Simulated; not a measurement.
The gradient vanishes at this geometry of CoF3 (point group D3h).

```xyz
4

Co    -0.0001    -0.0001    -0.0002
F      1.7242    -0.0146    -0.0050
F     -0.8492     1.5008    -0.0153
F     -0.8749    -1.4860     0.0205
```
Charge 0, spin multiplicity 5.

**Question.** A frequency calculation with r2SCAN/def2-TZVP, unrestricted follows. What does it show?

**Answer.** Minimum. Vibrational wavenumbers (cm⁻¹): 148, 148, 155, 647, 731, 731. No other multiplicity that converged ends lower. At this point <S²> = 6.01.
